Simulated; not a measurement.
**Nudged elastic band run: Si₂₀H₉OF₃**

The input (input.yaml):

```yaml
crystal:
  lattice:
    - [7.67918, 0.0, 0.0]
    - [0.0, 7.67918, 0.0]
    - [0.0, 0.0, 18.79802]
  atoms:
    - { symbol: H, position: [0.409392, 0.0, 0.0531971] }
    - { symbol: H, position: [0.090608, 0.0, 0.0531971] }
    - { symbol: H, position: [0.909392, 0.0, 0.0531971] }
    - { symbol: H, position: [0.590608, 0.0, 0.0531971] }
    - { symbol: H, position: [0.409392, 0.5, 0.0531971] }
    - { symbol: H, position: [0.090608, 0.5, 0.0531971] }
    - { symbol: H, position: [0.909392, 0.5, 0.0531971] }
    - { symbol: H, position: [0.590608, 0.5, 0.0531971] }
    - { symbol: Si, position: [0.25, 0.0, 0.0992392] }
    - { symbol: Si, position: [0.75, 0.0, 0.0992392] }
    - { symbol: Si, position: [0.25, 0.5, 0.0992392] }
    - { symbol: Si, position: [0.75, 0.5, 0.0992392] }
    - { symbol: Si, position: [0.24371664, 0.24992461, 0.16675358] }
    - { symbol: Si, position: [0.72865859, 0.25076224, 0.17113658] }
    - { symbol: Si, position: [0.26170421, 0.75010525, 0.17267975] }
    - { symbol: Si, position: [0.76044859, 0.74963132, 0.17200365] }
    - { symbol: Si, position: [-0.00982592, 0.25687316, 0.23415316] }
    - { symbol: Si, position: [0.47559744, 0.2890226, 0.24665609] }
    - { symbol: Si, position: [0.01321005, 0.75472717, 0.24518855] }
    - { symbol: Si, position: [0.51490965, 0.75123327, 0.24648419] }
    - { symbol: Si, position: [0.03134384, 0.01741556, 0.31049583] }
    - { symbol: Si, position: [0.54874599, 0.01608207, 0.3064588] }
    - { symbol: Si, position: [0.01987305, 0.49561353, 0.31127598] }
    - { symbol: Si, position: [0.52826676, 0.57334766, 0.34904532] }
    - { symbol: Si, position: [0.30025652, 0.12927516, 0.34959133] }
    - { symbol: Si, position: [0.78722553, 0.10468796, 0.37637199] }
    - { symbol: Si, position: [0.27264041, 0.42653135, 0.37723155] }
    - { symbol: Si, position: [0.78072177, 0.41608247, 0.38071333] }
    - { symbol: F, position: [0.77209893, 0.03042755, 0.45607203] }
    - { symbol: F, position: [0.2229503, 0.45274071, 0.46012839] }
    - { symbol: F, position: [0.80217012, 0.47016918, 0.46381195] }
    - { symbol: O, position: [0.55260259, 0.73719884, 0.40871628] }
    - { symbol: H, position: [0.60321477, 0.71101792, 0.45438849] }
basis:
  ecutwfc: 500.0
kpoints:
  mp_grid: { grid: [2, 2, 1] }
hamiltonian:
  xc: r2scan
  pseudopotentials: { kind: paw, paw: { folder: soft_1 } }
scf:
  occupations: { method: gaussian, width: 0.02 }
  lower_state_search: "off"
neb:
  images: 5
  f_tol: 0.05
  initial_path: idpp
  max_iterations: 7
  constraints: [{ sites: [0, 1, 2, 3, 4, 5, 6, 7, 8, 9, 10, 11] }]
  final_atoms:
    - { symbol: H, position: [0.40939201, 0.0, 0.05319709] }
    - { symbol: H, position: [0.09060797, 0.0, 0.05319709] }
    - { symbol: H, position: [0.90939198, 0.0, 0.05319709] }
    - { symbol: H, position: [0.59060795, 0.0, 0.05319709] }
    - { symbol: H, position: [0.40939201, 0.49999998, 0.05319709] }
    - { symbol: H, position: [0.09060797, 0.49999998, 0.05319709] }
    - { symbol: H, position: [0.90939198, 0.49999998, 0.05319709] }
    - { symbol: H, position: [0.59060795, 0.49999998, 0.05319709] }
    - { symbol: Si, position: [0.24999999, 0.0, 0.09923918] }
    - { symbol: Si, position: [0.74999997, 0.0, 0.09923918] }
    - { symbol: Si, position: [0.24999999, 0.49999998, 0.09923918] }
    - { symbol: Si, position: [0.74999997, 0.49999998, 0.09923918] }
    - { symbol: Si, position: [0.24999308, 0.25039183, 0.16773105] }
    - { symbol: Si, position: [0.75000285, 0.24972139, 0.17178193] }
    - { symbol: Si, position: [0.25000996, 0.7496008, 0.17286052] }
    - { symbol: Si, position: [0.75002248, 0.75012222, 0.16997124] }
    - { symbol: Si, position: [0.00724468, 0.24726715, 0.24130379] }
    - { symbol: Si, position: [0.49273194, 0.24721134, 0.24131192] }
    - { symbol: Si, position: [-0.00503568, 0.75418205, 0.24417381] }
    - { symbol: Si, position: [0.50506443, 0.75414531, 0.24416145] }
    - { symbol: Si, position: [0.00984297, 0.00322104, 0.31715111] }
    - { symbol: Si, position: [0.49000008, 0.00314188, 0.3171482] }
    - { symbol: Si, position: [-0.00523016, 0.49746924, 0.3138828] }
    - { symbol: Si, position: [0.50498368, 0.49743859, 0.31388307] }
    - { symbol: Si, position: [0.24987154, 0.0001079, 0.39873736] }
    - { symbol: Si, position: [0.7498786, 0.08437532, 0.37651506] }
    - { symbol: Si, position: [0.24986049, 0.53443809, 0.38022156] }
    - { symbol: Si, position: [0.7498746, 0.40331509, 0.37974537] }
    - { symbol: F, position: [0.74990557, 0.01807846, 0.45811942] }
    - { symbol: F, position: [0.24992311, 0.42936356, 0.45387511] }
    - { symbol: F, position: [0.74997548, 0.47323371, 0.46060897] }
    - { symbol: O, position: [1.24984255, 0.74362329, 0.41729041] }
    - { symbol: H, position: [1.24986093, 0.73504186, 0.46862832] }
  order_check: false
```

Launched with:

```bash
$ dft run input.yaml --threads 4 --pin off --max-ram 10240MiB --backend cpu --events-out ev --progress --plain --runs-dir out
```

Output, in part (warnings, iteration lines):

```
NEB end point (image 0): max|allowed force component| = 2.655e-2 eV/Å (the criterion of neb.relax_end_points is 1.000e-2)
NEB end point (image 6): max|allowed force component| = 8.714e-3 eV/Å (the criterion of neb.relax_end_points is 1.000e-2)
NEB iter   1: max|band force component| = 4.560e0 eV/Å  barrier→ = 5.2922 eV  barrier← = 6.2434 eV  Δτ_max = 0.2000 Å  (104 SCF iters)
NEB iter   2: max|band force component| = 2.009e0 eV/Å  barrier→ = 3.5582 eV  barrier← = 4.5093 eV  Δτ_max = 0.2000 Å  (65 SCF iters)
NEB iter   3: max|band force component| = 2.338e0 eV/Å  barrier→ = 2.9673 eV  barrier← = 3.9184 eV  Δτ_max = 0.1019 Å  (57 SCF iters)
NEB iter   4: max|band force component| = 1.549e0 eV/Å  barrier→ = 2.4302 eV  barrier← = 3.3813 eV  Δτ_max = 0.1031 Å  (52 SCF iters)
NEB iter   5: max|band force component| = 1.539e0 eV/Å  barrier→ = 2.0591 eV  barrier← = 3.0102 eV  Δτ_max = 0.1018 Å  (49 SCF iters)
NEB iter   6: max|band force component| = 1.818e0 eV/Å  barrier→ = 1.8027 eV  barrier← = 2.7539 eV  Δτ_max = 0.2000 Å  (48 SCF iters)
NEB iter   7: max|band force component| = 1.926e0 eV/Å  barrier→ = 1.3398 eV  barrier← = 2.2910 eV  Δτ_max = 0.2000 Å  (48 SCF iters)
Error: NEB band did not converge after 7 iterations: max|band force component| = 1.93e0 eV/Å (threshold 5.0e-2); raise `neb.max_iterations` in a new run, which can start from the last band evaluated (`neb.initial_path`, with `crystal.atoms` and `neb.final_atoms` set to its first and last images), …
```

It did not converge within its limit. The band didn't meet its force threshold, so its energies are provisional: the largest band force was still 1.93 eV/Å, and over the last iterations the top moved between 1.34 and 2.06 eV. Neighbouring images lie up to 1.9 Å apart, so the band is torn or far too coarse. Limits of this set-up: coarse k mesh, thin slab, slab without dipole correction.

Final band (atoms are numbered from 1 in the order of the input):

```csv
image,path coordinate (Å),energy (eV),Si24–O32 (Å),Si25–Si27 (Å),Si18–Si24 (Å)
0,0.00,0.00,1.70,2.35,2.94
1,1.86,1.12,1.84,2.40,2.98
2,3.71,0.90,3.43,2.44,2.35
3,5.49,1.34,4.56,2.40,2.35
4,7.24,1.10,4.76,2.47,2.35
5,9.01,-0.23,3.71,3.82,2.41
6,10.77,-0.95,3.35,3.59,2.36
```

The run took 29 min on 4 threads of Arm Neoverse V2, with other jobs on the host, peak memory 7.4 GiB.
